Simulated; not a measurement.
CH$_{7}$BClNSi, SMILES `BC[SiH](N)Cl`, relaxed with RKS PBE-D4/def2-SVP from a rough embedded geometry. The force threshold is 0.03 eV/Å; the program also tests the step.

The species carries charge 0 and has multiplicity 1.

Start:

```xyz
12

B    -1.639    0.117   -1.155
C    -0.629    0.628   -0.085
Si    0.698   -0.646    0.149
N     2.017   -0.065    1.180
Cl   -0.077   -2.420    0.946
H    -1.397   -0.122   -2.258
H    -2.814   -0.045   -0.829
H    -1.107    0.770    0.867
H    -0.195    1.591   -0.493
H     1.323   -0.935   -1.205
H     2.316    0.894    0.793
H     1.504    0.234    2.089
```

```csv
step,energy (eV),largest force (eV/Å),largest move (Å)
1,-23696.4122,2.244,0.000
2,-23696.7162,1.139,0.194
3,-23696.8002,0.651,0.076
4,-23696.8137,1.370,0.200
5,-23696.8895,0.223,0.200
6,-23696.8992,0.293,0.039
7,-23696.9051,0.174,0.095
8 (rejected),-23696.8832,1.238,0.195
9,-23696.9132,0.076,0.092
10,-23696.9160,0.408,0.097
11,-23696.9335,0.453,0.150
12,-23696.9440,0.449,0.200
13,-23696.9710,0.254,0.096
14,-23696.9758,0.536,0.148
15,-23696.9817,0.536,0.165
16,-23696.9900,0.132,0.066
17,-23696.9918,0.072,0.048
18,-23696.9924,0.040,0.041
19,-23696.9926,0.018,0.006
```

End:

```xyz
12

B    -1.786   -0.078   -0.937
C    -0.694    0.812   -0.272
Si    0.777   -0.344   -0.028
N     1.774    0.200    1.274
Cl   -0.060   -2.276    0.261
H    -1.692   -0.376   -2.115
H    -2.742   -0.485   -0.307
H    -0.969    1.239    0.714
H    -0.288    1.607   -0.934
H     1.644   -0.464   -1.242
H     2.690   -0.238    1.405
H     1.346    0.404    2.181
```

It took 25 s on 4 threads of an Arm Neoverse V2 on a shared host, with 0.19 GiB of host memory at the peak.
